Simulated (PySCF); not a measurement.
# C₆ coefficients of unlike pairs at r2SCAN0

Calculated with PySCF 2.14 from the dipole response of each species, C₆(A,B) = (3/π) ∫ α_A(iu) α_B(iu) du, in atomic units, from isotropic polarisabilities. For ions this is the dispersion term alone; charge-induced terms of lower order in 1/R come first.

```tsv
species	configuration	basis	relativity	α (bohr³)	C₆ (like pair)
Al	[Ne] 3s2 3p1 (2P)	dyall-av3z (19s12p3d2f)	none	60.08	546.1
At	[Xe] 4f14 5d10 6s2 6p5 (2P)	aug-cc-pVTZ-DK3 (9s8p6d3f)	spin-free X2C	39.13	487.9
Mn²⁺	[Ar] 3d5 (6S)	aug-cc-pwCVTZ (10s9p7d4f3g)	none	3.655	10.86
```

(1) Estimate C₆ for At with Al.

No spin-orbit coupling is included.

The other pairs:

```csv
pair,C₆
"Mn²⁺, Al",56.24
"Mn²⁺, At",65.64
```

## Answers

(1) The integral gives 483.6. The combination rule 2 C_A C_B / (C_A α_B/α_A + C_B α_A/α_B) gives 482.3 and the geometric mean 516.2.
